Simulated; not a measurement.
```xyz
25

C     0.700    1.005   -2.441
O     1.033    0.389   -1.239
W     0.000   -0.141    0.279
O    -1.049   -0.777    1.771
O    -1.171    1.352   -0.150
O    -1.210   -1.099   -0.804
C    -2.593   -1.108   -0.939
O     0.767    0.991    1.567
C     0.281    1.697    2.663
O     1.321   -1.455    0.455
C     2.565   -1.805   -0.053
H     1.606    1.382   -2.924
H     0.220    0.282   -3.113
H     0.000    1.832   -2.277
H    -1.775   -1.391    1.657
H    -0.935    2.226    0.166
H    -2.975   -0.083   -0.982
H    -2.862   -1.640   -1.855
H    -3.070   -1.625   -0.095
H    -0.384    1.058    3.253
H     1.121    2.026    3.279
H    -0.282    2.584    2.342
H     2.584   -2.877   -0.270
H     3.344   -1.581    0.683
H     2.763   -1.242   -0.971
```

The species carries charge 0 and has multiplicity 1. W: def2 effective core potential.

(1) List the PBE/def2-TZVPP orbital energies in eV. (Estimate.)

## Answers

(1) Computed: Occupied: -510.41, -510.38, -510.32, -509.95, -509.66, -509.62, -270.11, -270.08, -269.95, -269.78, -79.21, -43.57, -43.49, -43.43, -25.32, -24.95, -24.74, -24.60, -23.72, -23.71, -16.89, -16.52, -16.33, -16.27, -12.54, -12.50, -12.37, -11.65, -11.55, -11.24, -11.12, -11.02, -10.98, -10.71, -10.61, -10.49, -10.37, -10.18, -8.55, -8.46, -8.28, -7.65, -7.43, -7.21, -6.86, -6.76, -6.47, -6.35, -6.26, -6.10. Lowest empty: -2.12, -2.03, -1.89, -0.08, 0.50, 0.76, 1.15, 1.36.
